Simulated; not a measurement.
`C[O][Mo]([F])([F])([F])([F])[O]C`. Total charge 0; spin multiplicity 1. Mo: def2 effective core potential.

Cartesian coordinates in Å:
```
C -0.132 2.059 -1.961
O -0.304 1.031 -1.031
Mo 0.595 0.018 0.170
F 1.723 -0.900 1.331
F 2.108 1.029 -0.220
F 1.125 -1.170 -1.153
F 0.255 1.212 1.549
O -0.742 -1.072 0.721
C -1.033 -2.096 1.625
H -0.828 2.868 -1.728
H -0.339 1.671 -2.961
H 0.899 2.420 -1.905
H -1.449 -2.945 1.077
H -0.112 -2.392 2.136
H -1.764 -1.732 2.350
```

Question: List the harmonic frequencies (cm⁻¹, unscaled) at PBE0-D4/def2-TZVP. (Best estimate.)

Answer: the program gave: 17i, 29, 89, 101, 103, 106, 187, 197, 210, 294, 303, 351, 355, 356, 362, 572, 592, 647, 672, 685, 694, 1147, 1155, 1158, 1169, 1169, 1189, 1457, 1459, 1470, 1470, 1471, 1472, 3035, 3036, 3123, 3124, 3132, 3133.

Wall time of a run on this molecule: PBE0-D4/def2-TZVP vibrational analysis, 3.4 min. It ran on one NVIDIA H100 GPU, with 4 threads of AMD EPYC 7R13. Shared host and GPU; development build.
